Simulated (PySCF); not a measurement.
## Assignment exercise: C₄H₉ClOSi₂

Numbering as in the mapped SMILES `[CH2:1]=[CH:2][Si@H:3]([Cl:4])[C:5](=[CH2:6])[O:7][SiH3:8]`. Hydrogens are named by the atom that carries them. Ha(C1), Ha(C6) are cis to Si3; Hb(C1), Hb(C6) are trans to Si3.

- GFN2-xTB structure
- σ from GIAO-PBE0/pcSseg-1
- code: PySCF 2.14
- non-relativistic, a single conformation, no solvent model, one averaged value for each set of equivalent atoms

Scale: 13C and 1H vs TMS (reference shieldings calculated alike).

Q: Assign these signals to the numbered atoms. 13C{1H} NMR (computed): δ 168.9 (C), 144.9 (CH2), 142.4 (CH), 108.2 (CH2).

A: 
168.9 → C5, alkene carbon bearing oxygen: an sp2 carbon further deshielded by the attached heteroatom
144.9 → C1, terminal =CH2 carbon: as expected for a trigonal carbon in a double bond
142.4 → C2, alkene CH: the olefinic region
108.2 → C6, β carbon of an enol-ether or enamine type C=C: the O or N lone pair pushes π density onto this β carbon and shields it

Q: Assign these signals to the numbered atoms. 1H NMR (400 MHz, computed): δ 6.61 (m, 1H), 6.36 (m, 1H), 6.27 (m, 1H), 5.37 (d, 1H), 5.25 (m, 1H), 5.11 (m, 1H), 4.96 (s, 3H).

A: 
| δ (ppm) | atoms | environment | reason |
| --- | --- | --- | --- |
| 6.61 | Hb(C1) | hydrogen on a terminal =CH2 carbon | attached to an sp2 carbon and in the plane of the double bond |
| 6.36 | H(C2) | hydrogen on an alkene CH | attached to an sp2 carbon and in the plane of the double bond |
| 6.27 | Ha(C1) | hydrogen on a terminal =CH2 carbon | attached to an sp2 carbon and in the plane of the double bond |
| 5.37 | H(Si3) | hydrogen on a silicon bonded to 2 C, Cl | – |
| 5.25 | Ha(C6) | hydrogen on a β carbon of an enol-ether or enamine type C=C | a vinylic proton, deshielded by the sp2 carbon and the C=C anisotropy |
| 5.11 | Hb(C6) | hydrogen on a β carbon of an enol-ether or enamine type C=C | – |
| 4.96 | H(Si8) | hydrogen on a silicon bonded to O | – |

H(C2) and Ha(C1) lie closer than the usual error of such a calculation, so a measured spectrum could show them in the other order.

Shifts are as computed. Against solution values, carbons near 30 ppm lie about +3 ppm off and those near 130 ppm about +5 ppm. Of 1211 compounds with measured shifts, 218 miss one by over three times the rms of a fit or turn the order of signals round; such compounds aren't used in these exercises. Multiplicities follow the n + 1 count of equivalent neighbours, as no J values were calculated; m marks all less simple cases, F and P coupling included.

Cost: the PBE0/pcSseg-1 NMR shielding run behind this (17 atoms in its input) took 39 s of wall time on one thread of Arm Neoverse V1, with a peak memory of 0.92 GiB. The host was shared with other jobs.
